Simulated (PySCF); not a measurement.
Predicted microwave data (PySCF 2.14.0, PBE0-D3(BJ)/def2-SVP geometry optimisation, gas phase) for one isomer of C7H16O:

| Item | Value |
| --- | --- |
| Rotational constants | A = 3922, B = 942.2, C = 928.4 MHz |
| Dipole components | \|μa\| = 0.22 D, \|μb\| = 1.04 D, \|μc\| = 0.07 D |
| Inertial defect | -120.88 u·Å² |
| κ | -0.99 |

Question: Which candidate fits, each taken in the one conformer that was computed?
A. `[CH3:1][CH2:2][CH2:3][O:4][C:5]([CH3:6])([CH3:7])[CH3:8]` with C1–C2–C3–O4 179°, C2–C3–O4–C5 177°
B. `[CH3:1][CH2:2][C@H:3]([OH:4])[C:5]([CH3:6])([CH3:7])[CH3:8]` with C1–C2–C3–O4 -59°, C2–C3–O4–H -58°
C. `[CH3:1][CH2:2][C:3]([CH3:4])([CH3:5])[CH2:6][CH2:7][OH:8]` with C1–C2–C3–C4 -178°, C2–C3–C6–C7 -57°, C3–C6–C7–O8 178°, C6–C7–O8–H 58°
D. `[CH3:1][CH2:2][CH2:3][CH2:4][CH2:5][O:6][CH2:7][CH3:8]` with C1–C2–C3–C4 180°, C2–C3–C4–C5 -178°, C3–C4–C5–O6 63°, C4–C5–O6–C7 179°, C5–O6–C7–C8 77°
E. `[CH3:1][CH:2]([CH3:3])[C@@H:4]([CH3:5])[C@@H:6]([CH3:7])[OH:8]` with C1–C2–C4–C5 168°, C2–C4–C6–C7 160°, C4–C6–O8–H -65°
F. `[CH3:1][CH2:2][O:3][CH2:4][C:5]([CH3:6])([CH3:7])[CH3:8]` with C1–C2–O3–C4 74°, C2–O3–C4–C5 173°

Answer: A. It is CCCOC(C)(C)C. The candidates at the same level (rigid rotor, commonest isotopes):

```json
{"SMILES": "CC(C)[C@@H](C)[C@@H](C)O", "A (MHz)": "2564", "B (MHz)": "1395", "C (MHz)": "1336", "μa (D)": "0.45", "μb (D)": "0.50", "μc (D)": "1.38", "Δ (u·Å²)": "-180.94", "point group": "C1", "rotor": "near-prolate asymmetric top"}
{"SMILES": "CC[C@H](O)C(C)(C)C", "A (MHz)": "2898", "B (MHz)": "1370", "C (MHz)": "1212", "μa (D)": "0.23", "μb (D)": "1.08", "μc (D)": "1.04", "Δ (u·Å²)": "-126.31", "point group": "C1", "rotor": "asymmetric top"}
{"SMILES": "CCCCCOCC", "A (MHz)": "4249", "B (MHz)": "723.4", "C (MHz)": "665.4", "μa (D)": "0.77", "μb (D)": "0.26", "μc (D)": "0.80", "Δ (u·Å²)": "-58.01", "point group": "C1", "rotor": "near-prolate asymmetric top"}
{"SMILES": "CCOCC(C)(C)C", "A (MHz)": "3608", "B (MHz)": "1047", "C (MHz)": "1013", "μa (D)": "0.62", "μb (D)": "0.51", "μc (D)": "0.79", "Δ (u·Å²)": "-123.94", "point group": "C1", "rotor": "near-prolate asymmetric top"}
{"SMILES": "CCC(C)(C)CCO", "A (MHz)": "2416", "B (MHz)": "1323", "C (MHz)": "1096", "μa (D)": "0.97", "μb (D)": "1.23", "μc (D)": "0.16", "Δ (u·Å²)": "-130.27", "point group": "C1", "rotor": "asymmetric top"}
{"SMILES": "CCCOC(C)(C)C", "A (MHz)": "3922", "B (MHz)": "942.2", "C (MHz)": "928.4", "μa (D)": "0.22", "μb (D)": "1.04", "μc (D)": "0.07", "Δ (u·Å²)": "-120.88", "point group": "near Cs", "rotor": "–"}
```

`CCCCCOCC` has C 28 % too low; `CCC(C)(C)CCO` has B 40 % too high; `CC[C@H](O)C(C)(C)C` has B 45 % too high; `CC(C)[C@@H](C)[C@@H](C)O` has B 48 % too high; `CCOCC(C)(C)C` has B 11 % too high. No structure here is proved a minimum.

Run times: 6 timed runs behind this (PBE0-D3(BJ)/def2-SVP geometry optimisation; inputs of 24 atoms) took 51 s to 3 min of wall time each (median 1.8 min), on one thread of Arm Neoverse V1 (where recorded). Some hosts were shared with other jobs, which can slow a run.
